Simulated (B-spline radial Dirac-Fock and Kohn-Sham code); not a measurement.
# Auger decay of the M5 hole in Bh⁴⁺

System: the Bh⁴⁺ ion, [Rn] 5f14 6d3 (predicted ground configuration).

Calculated with a radial finite-basis atomic code, using independent-particle rates on relativistic LDA orbitals of the hole state (multipoles up to L = 3, Coulomb Auger matrix elements, transition energies from Dirac-Fock). Kinetic energies are configuration averages from the vacuum level; the two-hole energies are estimated from single-hole states.

| transition | kinetic energy (eV) | width (meV) | share (%) |
| --- | --- | --- | --- |
| M5-N1N5 | 1507.5 | 151 | 2.9 |
| M5-N2N5 | 1735.4 | 148 | 2.9 |
| M5-N1N7 | 1999.7 | 100 | 1.9 |
| M5-N2N7 | 2228.7 | 79.8 | 1.5 |
| M5-N3N5 | 2304.6 | 197 | 3.8 |
| M5-N4N5 | 2655.3 | 290 | 5.6 |
| M5-N5N5 | 2752.0 | 313 | 6.0 |
| M5-N4N7 | 3149.4 | 180 | 3.5 |
| M5-N5N6 | 3218.6 | 287 | 5.6 |
| M5-N5N7 | 3248.5 | 465 | 9.0 |
| M5-N6N7 | 3711.7 | 859 | 16.6 |
| M5-N7N7 | 3740.1 | 581 | 11.2 |
| M5-N5O5 | 3855.6 | 115 | 2.2 |
| M5-N6O7 | 4503.4 | 93.2 | 1.8 |
| M5-N7O6 | 4525.8 | 118 | 2.3 |
| M5-N7O7 | 4530.5 | 145 | 2.8 |

The listed channels hold 80 % of the non-radiative rate. Summed by principal shells, of 5.17 eV in all: MNN 74.1 %, MNO 22.9 %, MOO 1.8 %, MNP 1.1 %.
